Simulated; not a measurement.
Total energies of Cu(hfac)(PH3) (C₅H₄CuF₆O₂P) from the program at PBE-D4/def2-TZVP, gas phase (1 Eh = 27.2114 eV = 2625.5 kJ/mol). The reference geometry is relaxed at PBE-D4/def2-SVP.

```xyz
19

Cu   -0.681   -0.526    1.542
O     0.999    0.403    1.083
C     1.304    0.687   -0.115
C     2.658    1.422   -0.244
F     3.638    0.696    0.332
F     2.596    2.614    0.387
F     3.012    1.651   -1.529
C     0.571    0.429   -1.292
C    -0.691   -0.202   -1.296
C    -1.411   -0.385   -2.652
F    -1.770   -1.674   -2.821
F    -0.644   -0.025   -3.707
F    -2.532    0.368   -2.680
O    -1.353   -0.647   -0.310
H     0.997    0.745   -2.250
P    -1.482   -1.203    3.414
H    -1.274   -0.461    4.623
H    -1.048   -2.472    3.918
H    -2.888   -1.421    3.599
```

| state | geometry | energy (Eh) |
| --- | --- | --- |
| charge 0 singlet | reference | -2923.49812 |
| charge 1 doublet | reference | -2923.19210 |
| charge 1 doublet | relaxed at PBE-D4/def2-SVP | -2923.20167 |
| charge -1 doublet | reference | -2923.52124 |

Single mean-field runs in def2-TZVP are fitted with def2-universal-jkfit.

Task: Work out the vertical ionisation energy to the doublet.

Result: E(charge 1 doublet) − E(charge 0 singlet) = -2923.19210 − (-2923.49812) = 0.30602 Eh = 8.33 eV. For comparison, −ε of the highest occupied level is 5.56 eV at this level, 2.77 eV less.

Task: Work out the vertical electron affinity, to the doublet.

Result: E(charge 0 singlet) − E(charge -1 doublet) = -2923.49812 − (-2923.52124) = 0.02312 Eh = 0.63 eV. The basis lacks diffuse functions, which makes affinities too small.

Task: Give the fundamental gap IE − EA, the Mulliken electronegativity (IE + EA)/2 and the hardness (IE − EA)/2.

Result: From the values in Eh: IE − EA = 0.30602 − 0.02312 = 0.28290 Eh = 7.70 eV; (IE + EA)/2 = 4.48 eV; (IE − EA)/2 = 3.85 eV. The HOMO–LUMO gap of the same run is 2.39 eV, 5.31 eV smaller than the fundamental gap.

Task: How much does the charge 1 doublet relax, and what is the adiabatic ionisation energy?

Result: Relaxation: -2923.19210 − (-2923.20167) = 0.00957 Eh = 0.26 eV. Adiabatic ionisation energy: 0.29645 Eh = 8.07 eV, without zero-point energy. 

At PBE-D4/def2-TZVP the highest occupied level of the charge -1 doublet lies above zero (up to 1.85 eV). By energy differences its removal costs 0.63 eV (vertical, to the charge 0 singlet, at PBE-D4/def2-TZVP); self-interaction error and the lack of diffuse functions both raise the level. At PBE-D4/def2-TZVP the gap within one spin of the charge -1 doublet nearly closes, so an electron or hole may be smeared out by delocalisation error.

Cost: 4 timed runs behind this (PBE-D4/def2-TZVP single point; inputs of 19 atoms) needed 6.5 to 10 s of wall time each, on one NVIDIA H100 GPU, with 2 threads of AMD EPYC 7R13. Launch command: `dft run in.yaml --threads 2 --pin off --events-out ev --progress --plain --max-ram 32768MiB --backend cuda --devices 0, --max-vram 18GiB`. The hosts and some GPUs were shared with other jobs. The program was a development build.
